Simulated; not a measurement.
`Cl[SiH](Cl)[O][GeH3]` + `CCO` → `CC[O][GeH3]` + `O[SiH](Cl)Cl`  (ligand exchange at a Ge–O bond)

Calculated with an electronic-structure code (gas phase, PBE0-D4/def2-TZVP geometries, no zero-point term in ΔE). CBS: MP2 limit from def2 TZ/QZ plus the TZ coupled-cluster correction, frozen cores. This one scheme is used for every species. Functionals use def2-TZVPP. B3LYP here is the variant with VWN-RPA as its local correlation; programs differ in this. HSE06 is defined as in plane-wave codes. For Ge outer-core shells are correlated without core-valence functions, which leaves a few kJ/mol of doubt a bond. Scalar relativity is left out up to krypton. Each species was taken in one conformer, which may not be the lowest.

`Cl[SiH](Cl)[O][GeH3]`:

Cartesian coordinates in Å:
```
Cl 1.647 -1.398 -1.446
Si 0.441 -1.448 0.209
Cl 1.632 -1.147 1.844
O -0.690 -0.316 0.112
Ge -0.701 1.449 -0.201
H -0.177 -2.777 0.309
H 0.648 2.023 0.250
H -0.929 1.627 -1.706
H -1.869 1.987 0.629
```

`CCO`:

```xyz
9

C     0.004   -0.638   -0.654
C    -0.386    0.322    0.450
O     0.720    0.763    1.210
H    -0.880   -0.996   -1.188
H     0.535   -1.500   -0.243
H     0.657   -0.152   -1.385
H    -1.052   -0.171    1.162
H    -0.938    1.176    0.031
H     1.339    1.196    0.617
```

`CC[O][GeH3]`:

Cartesian coordinates in Å:
```
C 0.512 -0.623 1.779
C -0.286 -0.302 0.539
O 0.561 0.322 -0.403
Ge -0.138 0.799 -1.967
H 0.926 0.290 2.212
H -0.121 -1.107 2.527
H 1.339 -1.293 1.537
H -1.129 0.357 0.796
H -0.715 -1.225 0.120
H -0.684 -0.455 -2.678
H 1.020 1.437 -2.740
H -1.286 1.798 -1.721
```

`O[SiH](Cl)Cl`:

Z-matrix (Å, degrees):
```
Si
Cl 1 2.042
Cl 1 2.041 2 107.4
O 1 1.621 2 111.2 3 -121.9
H 1 1.467 2 109.8 3 119.4
H 4 0.959 1 119.4 2 59.9
```

| level | ΔE (kcal/mol) | difference from CCSD(T)/CBS |
| --- | --- | --- |
| LDA (SPW92) | 2.8 | -1.8 |
| PBE-D4 | 3.7 | -0.9 |
| revPBE-D4 | 3.6 | -1.0 |
| BLYP-D4 | 4.2 | -0.4 |
| r2SCAN-D4 | 3.9 | -0.7 |
| B97M-V | 4.0 | -0.6 |
| PBE0-D4 | 4.5 | -0.1 |
| B3LYP-D4 | 4.8 | 0.2 |
| r2SCANh-D4 | 4.2 | -0.4 |
| r2SCAN0-D4 | 4.5 | -0.1 |
| HSE06-D4 | 4.5 | -0.1 |
| BHLYP-D4 | 5.8 | 1.2 |
| CAM-B3LYP-D4 | 4.7 | 0.1 |
| ωB97X-V | 4.6 | 0.0 |
| ωB97M-V | 4.6 | 0.0 |
| B2PLYP | 4.1 | -0.5 |
| PBE | 3.2 | -1.4 |
| BLYP | 3.3 | -1.3 |
| r2SCAN | 3.8 | -0.8 |
| B3LYP | 3.9 | -0.7 |
| r2SCANh | 4.0 | -0.6 |
| r2SCAN0 | 4.4 | -0.2 |
| HSE06 | 4.0 | -0.6 |
| BHLYP | 4.7 | 0.1 |
| CAM-B3LYP | 4.1 | -0.5 |
| LC-ωPBE | 4.3 | -0.3 |
| HF/def2-SVP | 6.7 | 2.1 |
| CCSD/def2-SVP | 5.3 | 0.7 |
| CCSD(T)/def2-SVP | 5.0 | 0.4 |
| HF/def2-TZVPP | 5.8 | 1.2 |
| MP2/def2-TZVPP | 4.4 | -0.2 |
| SCS-MP2/def2-TZVPP | 4.7 | 0.1 |
| CCSD/def2-TZVPP | 4.8 | 0.2 |
| CCSD(T)/def2-TZVPP | 4.6 | 0.0 |
| HF/def2-QZVPP | 6.0 | 1.4 |
| MP2/def2-QZVPP | 4.5 | -0.1 |
| SCS-MP2/def2-QZVPP | 4.8 | 0.2 |
| HF/CBS(def2) | 6.0 | 1.4 |
| MP2/CBS(def2) | 4.4 | -0.2 |
| CCSD/CBS(def2) | 4.9 | 0.3 |
| CCSD(T)/CBS | 4.6 | 0 |

Largest T1 diagnostic among the species: 0.011.

Leaving LDA and LC-ωPBE aside and taking each functional with its dispersion term where it has one, the values spread over 2.2 kcal/mol, from revPBE-D4 to BHLYP-D4. In def2-TZVPP, CCSD(T) changes the Hartree–Fock value by −1.2 kcal/mol (the triples alone add −0.2 kcal/mol) and MP2 changes it by −1.4 kcal/mol.

CCSD(T)/CBS has its own doubt, a few kJ/mol and more with outer-core shells, so smaller differences from it don't rank the levels.

Wall-clock times of runs on species here (6 to 12 atoms): BLYP-D4/def2-TZVPP single point (4 runs), 1.6 to 4.2 s each; BHLYP-D4/def2-TZVPP single point (4 runs), 2.3 to 6 s each; r2SCAN-D4/def2-TZVPP single point (4 runs), 3.2 to 9.5 s each; r2SCAN0-D4/def2-TZVPP single point (4 runs), 3.4 to 9.5 s each; PBE0-D4/def2-TZVP relaxation (4 runs), 14 to 54 s each; PBE0-D4/def2-TZVP vibrational analysis (3 runs), 63 s to 2.9 min each. They ran on 2 to 4 threads of AMD EPYC 7B13 or Arm Neoverse V1 (where recorded). Some hosts were shared, so the times are rough. The program was a development build.
